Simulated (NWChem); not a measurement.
```csv
,SMILES,formula,geometry optimised at
A,[SeH][Cd][Br],CdHSeBr,PBE0/def2-SVP
B,[CH3][Be][SeH],CH4BeSe,PBE0/def2-SVP
C,[SeH][Se]Br,HSe2Br,PBE0/def2-SVP
D,[SeH][Zn][Br],ZnHSeBr,PBE0/def2-SVP
```

Task: Rank by lowest singlet excitation energy, lowest first, as NWChem gives it at PBE0/def2-SVPD, TDA; def2 core potentials past Kr. Flexible species stand in one conformer each, which need not be the lowest.

Result: C (2.76 eV), A (3.97 eV), D (4.50 eV), B (5.04 eV)
